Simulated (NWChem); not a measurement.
|  | SMILES | formula | geometry optimised at |
|---|---|---|---|
| A | C#C[Si](N)(F)F | C2H3F2NSi | PBE0/def2-SVP |
| B | C(F)([SiH2]C#C)F | C3H4F2Si | B3LYP/6-31G* (spherical d) |
| C | C[Si]O | CH4OSi, singlet | PBE-D3(BJ)/def2-SVP |
| D | N1[SiH2]O[SiH2]1 | Si2NH5O | PBE-D3(BJ)/def2-SVP |

### Question
Rank by solvation free energy in water, lowest first, as NWChem gives it at PBE/def2-SVP with SMD on gas-phase geometries. Flexible species stand in one conformer each, which need not be the lowest.

### Answer
C (-3.6 kcal/mol), A (-2.0 kcal/mol), D (-1.4 kcal/mol), B (1.6 kcal/mol)
